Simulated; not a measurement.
Program: an electronic-structure code.

input.yaml

```yaml
crystal:
  periodic: [false, false, false]
  atoms:
    - { symbol: Si, position_ang: [-0.015271, -0.144421, 0.046258] }
    - { symbol: O, position_ang: [0.182578, -0.275535, 1.717721] }
    - { symbol: C, position_ang: [-1.073534, -0.282054, 2.479616] }
    - { symbol: H, position_ang: [-1.732419, -1.133143, 2.201226] }
    - { symbol: H, position_ang: [-0.799177, -0.386356, 3.547282] }
    - { symbol: H, position_ang: [-1.64704, 0.661975, 2.354779] }
    - { symbol: O, position_ang: [1.468426, -0.058823, -0.648552] }
    - { symbol: Si, position_ang: [2.492797, -1.387753, -0.955023] }
    - { symbol: H, position_ang: [1.96603, -2.190872, -2.038524] }
    - { symbol: H, position_ang: [3.762903, -0.809109, -1.326258] }
    - { symbol: H, position_ang: [2.639315, -2.20713, 0.231176] }
    - { symbol: Cl, position_ang: [-1.039789, 1.641815, -0.449627] }
    - { symbol: Cl, position_ang: [-1.190621, -1.774893, -0.673675] }
basis:
  gaussian: { orbitals: STO-3G }
hamiltonian:
  xc: b3lyp
md:
  timestep: 0.25
  n_steps: 25
  ensemble: nve
  temperature: 300.0
  initial_velocities: maxwell_boltzmann
  seed: 655972
  dt: 0.5
```

Run as:

```bash
$ dft run input.yaml --threads 1 --pin off --max-ram 2048MiB --backend cpu --events-out ev --progress --plain --runs-dir out
```

**Question.** Does this input run?

**Answer.** The program refused the input.

```
Error: YAML parse error: error: line 28 column 3: unknown field `dt`, expected one of timestep, n_steps, ensemble, temperature, temperature_schedule, friction, pressure, stress_2d, fix_cell, beads, quantum_up_to, nose_hoover, initial_velocities, initial_site_velocities, seed, constraints, density_extrapolation, masses
  --> <input>:28:3
   |
26 |   initial_velocities: maxwell_boltzmann
27 |   seed: 655972
28 |   dt: 0.5
   |   ^ unknown field `dt`, expected one of timestep, n_steps, ensemble, temperature, temperature_schedule, friction, pressure, stress_2d, fix_cell, beads, quantum_up_to, nose_hoover, initial_velocities, initial_site_velocities, seed, constraints, density_extrapolation, masses
```

Timing: the B3LYP/STO-3G dynamics run behind this (13 atoms in its input) lasted 0.02 s of wall time on one thread of Intel Xeon 6975P-C (Granite Rapids). The host was shared, and the program was a development build.
